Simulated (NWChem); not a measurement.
```json
[
 {"": "A", "SMILES": "OB1OCCO1", "formula": "C2H5BO3", "geometry optimised at": "B3LYP/6-31G* (spherical d)"},
 {"": "B", "SMILES": "[Cl][Cd][SeH]", "formula": "CdHSeCl", "geometry optimised at": "PBE0/def2-SVP"},
 {"": "C", "SMILES": "[OH][In]([I])[I]", "formula": "InHOI2", "geometry optimised at": "PBE0/def2-SVP"},
 {"": "D", "SMILES": "[Se](I)Br", "formula": "SeIBr", "geometry optimised at": "PBE0/def2-SVP"}
]
```

Task: Rank by dipole moment, lowest first, as NWChem gives it at LDA (Slater exchange, PW92)/def2-SVP; def2 core potentials past Kr. Flexible species stand in one conformer each, which need not be the lowest.

Result: D (0.49 D), C (1.16 D), B (1.49 D), A (2.40 D)
